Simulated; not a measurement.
Rf2+, 102 electrons, occupied as [Rn] 5f14 7s1.5 7p0.5 (fractional occupations, a model configuration). Method: scalar-relativistic Kohn-Sham, r2SCAN, spin-polarised, spherical densities, finite nucleus; open shells are filled with parallel spins first (spin-orbit coupling, left out, can overturn this in heavy ions); meta-GGA in the generalised Kohn-Sham scheme; Fermi nuclear charge, rms radius 5.95 fm (estimated from 0.836 A^(1/3) + 0.57 fm); computed with a radial shooting solver on a logarithmic mesh with Libxc functionals.

Normalised radial functions P(r) = r R(r), r in bohr:

```
   r/bohr * 7s down (the largest magnitude, 0.698, reaches the edge; | marks zero)
0.0006636                             |*
0.0009139                             |*
 0.001259                             | *
 0.001733                             | *
 0.002387                             | *
 0.003287                             | *
 0.004527                             | *
 0.006234                             | *
 0.008585                             |*
  0.01182                             *
  0.01628                            *|
  0.02242                          *  |
  0.03088                          *  |
  0.04252                           * |
  0.05856                             | *
     0.08                             |   *
   0.1102                             |  *
   0.1517                          *  |
   0.2089                       *     |
   0.2877                             *
   0.3962                             |        *
   0.5456                             |   *
   0.7514                   *         |
    1.035                 *           |
    1.425                             |  *
    1.962                             |                     *
    2.703                             |                          *
    3.722                             |                 *
    5.125                             |      *
    7.058                             |*
     9.72                             *
```

7s down: eigenvalue -20.103 eV, 6 radial nodes at r = 0.0121, 0.0514, 0.133, 0.288, 0.597, 1.35 bohr, <r> = 2.84 bohr, 90 % of the charge inside 4.04 bohr.

The run behind this took 0.43 s (wall time) on one thread (processor not recorded).
